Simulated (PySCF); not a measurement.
PySCF input (BP86/def2-TZVPD):

```python
from pyscf import gto, scf, dft

mol = gto.M(
    atom='''
    N    -0.00000000   -0.00000000   -1.00555951
    P     0.00000000    0.00000000    0.46926111
    ''',
    basis='def2-tzvpd',
    charge=1,
    spin=1,
    symmetry='C2v',
    verbose=4,
)

mf = dft.UKS(mol, xc='bp86').density_fit(auxbasis='def2-universal-jkfit')
mf.grids.level = 3
mf.conv_tol = 1e-9
mf.max_cycle = 100
mf.max_memory = 1500
mf.kernel()
if not mf.converged:
    mf = mf.newton()
    mf.kernel(mf.make_rdm1())
mf.analyze()
```

Output:

```
PySCF version 2.14.0

[INPUT] verbose = 4
[INPUT] num. atoms = 2
[INPUT] num. electrons = 21
[INPUT] charge = 1
[INPUT] spin (= nelec alpha-beta = 2S) = 1
[INPUT] symmetry C2v subgroup None
[INPUT] Mole.unit = angstrom
[INPUT] Symbol           X                Y                Z      unit          X                Y                Z       unit  Magmom
[INPUT]  1 N      0.000000000000   0.000000000000  -1.005559510000 AA    0.000000000000   0.000000000000  -1.900232075852 Bohr   0.0
[INPUT]  2 P      0.000000000000   0.000000000000   0.469261110000 AA    0.000000000000   0.000000000000   0.886774978809 Bohr   0.0

nuclear repulsion = 37.6748239027198
point group symmetry = Coov, use subgroup C2v
symmetry origin: [0.00000000e+00 0.00000000e+00 6.87173131e-09]
symmetry axis x: [1. 0. 0.]
symmetry axis y: [0. 1. 0.]
symmetry axis z: [0. 0. 1.]
num. orbitals of irrep A1 = 36
num. orbitals of irrep A2 = 8
num. orbitals of irrep B1 = 18
num. orbitals of irrep B2 = 18
number of shells = 28
number of NR pGTOs = 121
number of NR cGTOs = 80
basis = def2-tzvpd
ecp = {}

******** <class 'pyscf.df.df_jk.DFSymAdaptedUKS'> ********
method = DFSymAdaptedUKS
initial guess = minao
damping factor = 0
level_shift factor = 0
DIIS = <class 'pyscf.scf.diis.CDIIS'>
diis_start_cycle = 1
diis_space = 8
diis_damp = 0
SCF conv_tol = 1e-09
SCF conv_tol_grad = None
SCF max_cycles = 100
direct_scf = False
number electrons alpha = 11  beta = 10
XC library pyscf.dft.libxc version 7.1.2
    S. Lehtola, C. Steigemann, M. J. T. Oliveira, and M. A. L. Marques,  SoftwareX 7, 1–5 (2018)
XC functionals = bp86
    A. D. Becke,  Phys. Rev. A 38, 3098 (1988)
    J. P. Perdew,  Phys. Rev. B 33, 8822 (1986)
    J. P. Perdew,  Phys. Rev. B 34, 7406–7406 (1986)
radial grids:
    Treutler-Ahlrichs [JCP 102, 346 (1995); DOI:10.1063/1.469408] (M4) radial grids

becke partition: Becke, JCP 88, 2547 (1988); DOI:10.1063/1.454033
pruning grids: <function nwchem_prune>
grids dens level: 3
symmetrized grids: C2v
atomic radii adjust function: <function treutler_atomic_radii_adjust>
small_rho_cutoff = 0
Freeze 0 electrons in irreps []
    21 free electrons in irreps A1 A2 B1 B2
[...]
beta  HOMO (B1) = -0.619512485736181  LUMO (A1) = -0.581295849106336
  HOMO = -0.619512485736  LUMO = -0.581295849106  gap/eV = 1.03993
Extra cycle  E= -395.70250120064  delta_E= 1.82e-11  |g|= 6.11e-06  |ddm|= 3.87e-06
converged SCF energy = -395.70250120064  <S^2> = 0.76315894  2S+1 = 2.0131159
**** SCF Summaries ****
Total Energy =                        -395.702501200640029
Nuclear Repulsion Energy =              37.674823902719780
One-electron Energy =                 -613.226855223496500
Two-electron Energy =                  179.849530120136677
Two-electron Coulomb Energy =          209.630973810671804
DFT Exchange-Correlation Energy =      -29.781443690535138
HOMO-LUMO gap [eV] =                     1.039927651720786
Wave-function symmetry = A1
alpha occupancy for each irrep:     A1   A2   B1   B2
                                     7    0    2    2
beta  occupancy for each irrep:     A1   A2   B1   B2
                                     6    0    2    2
**** MO energy ****
alpha MO #1 (A1 #1), energy= -76.7644989177132 occ= 1
alpha MO #2 (A1 #2), energy= -14.4105080814692 occ= 1
alpha MO #3 (A1 #3), energy= -6.717724360883 occ= 1
alpha MO #4 (A1 #4), energy= -4.93495146628926 occ= 1
alpha MO #5 (B1 #1), energy= -4.9330462412101 occ= 1
alpha MO #6 (B2 #1), energy= -4.9330462412101 occ= 1
alpha MO #7 (A1 #5), energy= -1.13656690713178 occ= 1
alpha MO #8 (A1 #6), energy= -0.793641831159622 occ= 1
alpha MO #9 (A1 #7), energy= -0.661819242172019 occ= 1
alpha MO #10 (B1 #2), energy= -0.633326984012862 occ= 1
alpha MO #11 (B2 #2), energy= -0.633326984012864 occ= 1
alpha MO #12 (B1 #3), energy= -0.431404560164349 occ= 0
alpha MO #13 (B2 #3), energy= -0.431404560164354 occ= 0
alpha MO #14 (A1 #8), energy= -0.264747826022901 occ= 0
alpha MO #15 (A1 #9), energy= -0.156111734990578 occ= 0
alpha MO #16 (A1 #10), energy= -0.130475056470404 occ= 0
alpha MO #17 (A2 #1), energy= -0.130474994556791 occ= 0
alpha MO #18 (A1 #11), energy= -0.078811419640477 occ= 0
alpha MO #19 (B1 #4), energy= -0.0594987161361491 occ= 0
alpha MO #20 (B2 #4), energy= -0.0594987161361544 occ= 0
alpha MO #21 (B1 #5), energy= -0.0402703964153455 occ= 0
alpha MO #22 (B2 #5), energy= -0.040270396415349 occ= 0
alpha MO #23 (A1 #12), energy= -0.00128063445803761 occ= 0
alpha MO #24 (A1 #13), energy= 0.0551865389897195 occ= 0
alpha MO #25 (B1 #6), energy= 0.0725458397627978 occ= 0
alpha MO #26 (B2 #6), energy= 0.0725458397627943 occ= 0
alpha MO #27 (A1 #14), energy= 0.113138633308172 occ= 0
alpha MO #28 (A2 #2), energy= 0.113138730993076 occ= 0
alpha MO #29 (A1 #15), energy= 0.143930205922278 occ= 0
alpha MO #30 (A2 #3), energy= 0.143930235089135 occ= 0
alpha MO #31 (A1 #16), energy= 0.153666888396523 occ= 0
alpha MO #32 (B1 #7), energy= 0.233592275299688 occ= 0
alpha MO #33 (B2 #7), energy= 0.233592275299679 occ= 0
alpha MO #34 (A1 #17), energy= 0.294878495969055 occ= 0
alpha MO #35 (B1 #8), energy= 0.370873180159345 occ= 0
alpha MO #36 (B2 #8), energy= 0.370873180159315 occ= 0
alpha MO #37 (A1 #18), energy= 0.410415915269988 occ= 0
alpha MO #38 (A1 #19), energy= 0.43060002374882 occ= 0
alpha MO #39 (A1 #20), energy= 0.463071502961377 occ= 0
alpha MO #40 (B1 #9), energy= 0.820115910011219 occ= 0
alpha MO #41 (B2 #9), energy= 0.820115910011215 occ= 0
alpha MO #42 (A1 #21), energy= 0.863116813063051 occ= 0
alpha MO #43 (A2 #4), energy= 0.863116945905727 occ= 0
alpha MO #44 (A1 #22), energy= 0.941225892159701 occ= 0
alpha MO #45 (B1 #10), energy= 0.954334647239167 occ= 0
alpha MO #46 (B2 #10), energy= 0.954334647239167 occ= 0
alpha MO #47 (A1 #23), energy= 0.959955541964764 occ= 0
alpha MO #48 (A2 #5), energy= 0.959956261147938 occ= 0
alpha MO #49 (B1 #11), energy= 1.03592093681447 occ= 0
alpha MO #50 (B2 #11), energy= 1.03592093681447 occ= 0
alpha MO #51 (A1 #24), energy= 1.15092124126982 occ= 0
alpha MO #52 (A2 #6), energy= 1.15092126664278 occ= 0
alpha MO #53 (B1 #12), energy= 1.21369674485791 occ= 0
alpha MO #54 (B2 #12), energy= 1.21369674485791 occ= 0
alpha MO #55 (A1 #25), energy= 1.35745492837522 occ= 0
alpha MO #56 (A1 #26), energy= 1.43514587152552 occ= 0
alpha MO #57 (B1 #13), energy= 1.50452832703388 occ= 0
alpha MO #58 (B2 #13), energy= 1.50452832703386 occ= 0
alpha MO #59 (A1 #27), energy= 1.62110722457803 occ= 0
alpha MO #60 (A1 #28), energy= 1.87649651781866 occ= 0
alpha MO #61 (B1 #14), energy= 1.98787072351097 occ= 0
alpha MO #62 (B2 #14), energy= 1.98787072351094 occ= 0
alpha MO #63 (A1 #29), energy= 2.54000478173614 occ= 0
alpha MO #64 (B1 #15), energy= 3.46439953261766 occ= 0
alpha MO #65 (B2 #15), energy= 3.46439953261766 occ= 0
alpha MO #66 (A1 #30), energy= 3.58490587142293 occ= 0
alpha MO #67 (A2 #7), energy= 3.58490637770933 occ= 0
alpha MO #68 (B1 #16), energy= 3.7941282172549 occ= 0
alpha MO #69 (B2 #16), energy= 3.79412821725489 occ= 0
alpha MO #70 (A1 #31), energy= 4.14687305310037 occ= 0
alpha MO #71 (A2 #8), energy= 4.19674005650078 occ= 0
alpha MO #72 (A1 #32), energy= 4.19674276305866 occ= 0
alpha MO #73 (B1 #17), energy= 4.38348236524694 occ= 0
alpha MO #74 (B2 #17), energy= 4.38348236524693 occ= 0
alpha MO #75 (A1 #33), energy= 4.79227280998221 occ= 0
alpha MO #76 (B1 #18), energy= 6.74198447698888 occ= 0
alpha MO #77 (B2 #18), energy= 6.74198447698886 occ= 0
alpha MO #78 (A1 #34), energy= 7.36269205164232 occ= 0
alpha MO #79 (A1 #35), energy= 14.551941551168 occ= 0
alpha MO #80 (A1 #36), energy= 31.0114296984407 occ= 0
beta  MO #1 (A1 #1), energy= -76.7632201310653 occ= 1
beta  MO #2 (A1 #2), energy= -14.392562055378 occ= 1
beta  MO #3 (A1 #3), energy= -6.71651411383522 occ= 1
beta  MO #4 (B1 #1), energy= -4.93308971939914 occ= 1
beta  MO #5 (B2 #1), energy= -4.93308971939913 occ= 1
beta  MO #6 (A1 #4), energy= -4.92972658853394 occ= 1
beta  MO #7 (A1 #5), energy= -1.10532651066578 occ= 1
beta  MO #8 (A1 #6), energy= -0.755090504897566 occ= 1
beta  MO #9 (B1 #2), energy= -0.619512485736181 occ= 1
beta  MO #10 (B2 #2), energy= -0.619512485736184 occ= 1
beta  MO #11 (A1 #7), energy= -0.581295849106336 occ= 0
beta  MO #12 (B1 #3), energy= -0.418548224609244 occ= 0
beta  MO #13 (B2 #3), energy= -0.418548224609239 occ= 0
beta  MO #14 (A1 #8), energy= -0.249309651366939 occ= 0
beta  MO #15 (A1 #9), energy= -0.1515396901357 occ= 0
beta  MO #16 (A1 #10), energy= -0.133262372300938 occ= 0
beta  MO #17 (A2 #1), energy= -0.13326226966835 occ= 0
beta  MO #18 (A1 #11), energy= -0.0646837047479032 occ= 0
beta  MO #19 (B1 #4), energy= -0.0515795533613685 occ= 0
beta  MO #20 (B2 #4), energy= -0.0515795533613685 occ= 0
beta  MO #21 (B1 #5), energy= -0.0388358843915624 occ= 0
beta  MO #22 (B2 #5), energy= -0.0388358843915624 occ= 0
```
